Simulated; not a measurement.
Spin states of RhH3, started trigonal planar. Each multiplicity (1, 3, 5) was relaxed separately from this start (or a copy with other small noise):

```xyz
4

Rh    -0.0216    -0.0209     0.0040
H      1.7150    -0.0254     0.0070
H     -0.8565     1.5438     0.0058
H     -0.8369    -1.4975    -0.0168
```

Charge 0. Energies are electronic, without zero-point terms. Only these multiplicities were tried. The multiplicity alone is fixed; the spatial state is the one that the search reached.

**Question.** What spin state does CAM-B3LYP/def2-TZVP with def2 ECPs (unrestricted) prefer here?

**Answer.** Singlet < triplet < quintet. The singlet lies lowest; the triplet follows 37.0 kcal/mol above it.

```json
[
 {"state": "singlet", "ΔE (kcal/mol)": "0.0", "<S²>": "0.00", "point group": "C3v", "bonding": "same bonds, pyramidal, angles summing to 251°", "Hessian": "minimum"},
 {"state": "triplet", "ΔE (kcal/mol)": "37.0", "<S²>": "2.01", "point group": "Cs", "bonding": "same bonds, pyramidal, angles summing to 341°", "Hessian": "minimum"},
 {"state": "quintet", "ΔE (kcal/mol)": "81.7", "<S²>": "6.00", "point group": "C2v", "bonding": "same bonds, trigonal planar", "Hessian": "minimum"}
]
```

- singlet: distances Rh1–H2 1.509 Å, Rh1–H3 1.509 Å, Rh1–H4 1.509 Å; angles at Rh1 84, 84, 84°.
- triplet: distances Rh1–H2 1.552 Å, Rh1–H3 1.666 Å, Rh1–H4 1.552 Å; angles at Rh1 77, 132, 132°.
- quintet: distances Rh1–H2 1.686 Å, Rh1–H3 1.687 Å, Rh1–H4 1.653 Å; angles at Rh1 115, 122, 122°.

Spin–orbit coupling is left out, which matters for heavy atoms.
